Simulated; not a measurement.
Consider the cleavage of the Si–Sb bond: `[SiH3][Sb]([SiH3])[Cl]` + `C[NH][AlH][OH]` → `C[NH][AlH][O][SiH3]` + `[SiH3][SbH][Cl]`.

Isolated molecules relaxed with PBE0-D4/def2-TZVP; ΔE leaves out vibrations. CCSD(T)/CBS adds triple-zeta CCSD(T) − MP2 to the extrapolated MP2 energy (def2 sets, frozen cores). Functionals use def2-TZVPP. B3LYP here is the variant with VWN-RPA as its local correlation; programs differ in this. def2 core potentials past Kr. For Sb outer-core shells are correlated without core-valence functions, which leaves a few kJ/mol of doubt a bond. Each species was taken in one conformer, which may not be the lowest.

`[SiH3][Sb]([SiH3])[Cl]`:

Z-matrix (Å, degrees):
```
Si
Sb 1 2.579
H 1 1.485 2 109.0
H 1 1.484 2 110.6 3 121.1
H 1 1.489 2 108.1 3 -118.6
Si 2 2.579 1 89.8 3 -165.4
Cl 2 2.379 1 92.9 3 -72.5
H 6 1.489 2 108.1 1 -76.1
H 6 1.484 2 110.7 1 44.2
H 6 1.485 2 109.0 1 165.3
```

`C[NH][AlH][OH]`:

Z-matrix (Å, degrees):
```
C
N 1 1.446
H 1 1.097 2 112.5
H 1 1.093 2 110.1 3 119.1
H 1 1.097 2 112.6 3 -121.8
Al 2 1.768 1 129.8 3 -119.4
H 2 1.009 1 111.9 3 60.6
O 6 1.696 2 121.8 1 -0.0
H 6 1.573 2 119.8 1 179.9
H 8 0.954 6 125.8 2 -0.2
```

`C[NH][AlH][O][SiH3]`:

Cartesian coordinates in Å:
```
C -1.858 -0.863 0.236
N -1.593 0.478 0.712
Al -0.098 1.407 0.618
O 1.246 0.699 -0.111
Si 2.355 -0.221 -0.849
H -0.960 -1.278 -0.228
H -2.653 -0.889 -0.518
H -2.147 -1.543 1.047
H -2.402 0.895 1.147
H -0.021 2.865 1.203
H 1.770 -1.533 -1.247
H 2.859 0.459 -2.073
H 3.503 -0.477 0.063
```

`[SiH3][SbH][Cl]`:

```xyz
7

Si   -0.118    0.036   -0.988
Sb   -0.218   -0.999    1.378
Cl    1.826    0.005    2.025
H     0.936   -0.668   -1.762
H     0.190    1.485   -0.907
H    -1.433   -0.171   -1.655
H    -1.184    0.313    1.910
```

```csv
level,ΔE (kcal/mol)
B3LYP-D4,-17.7
ωB97X-V,-18.0
```

Question: What does CCSD(T)/CBS give? (Best estimate.)

Answer: the program gave: -16.6 kcal/mol. The listed levels differ from it by -1.1, -1.4 kcal/mol.

Largest T1 diagnostic among the species: 0.013.

In def2-TZVPP, CCSD(T) changes the Hartree–Fock value by +7.2 kcal/mol (the triples alone add +1.2 kcal/mol) and MP2 changes it by +8.2 kcal/mol. The D4 term adds +1.5 kcal/mol with B3LYP and +0.8 kcal/mol with PBE0; it sums over pairs of atoms, weighted by their polarisabilities, and B3LYP, whose exchange is more repulsive, gets the larger term.

CCSD(T)/CBS has its own doubt, a few kJ/mol and more with outer-core shells, so smaller differences from it don't rank the levels.

Wall times of runs on species here (7 to 13 atoms): PBE0-D4/def2-TZVPP single point (4 runs), 0.9 to 5.5 s each; B3LYP-D4/def2-TZVPP single point (4 runs), 1.3 to 8.5 s each; wB97X-V/def2-TZVPP single point (4 runs), 2.4 to 13 s each; PBE0-D4/def2-TZVP relaxation (4 runs), 8 s to 1.9 min each; PBE0-D4/def2-TZVP vibrational analysis (3 runs), 32 s to 3.7 min each; CCSD(T)/def2-TZVPP single point (4 runs), 17 s to 4.7 min each. They ran on 2 to 4 threads of various AMD EPYC and Arm Neoverse processors. The hosts were shared, so the times are rough. The program was a development build.
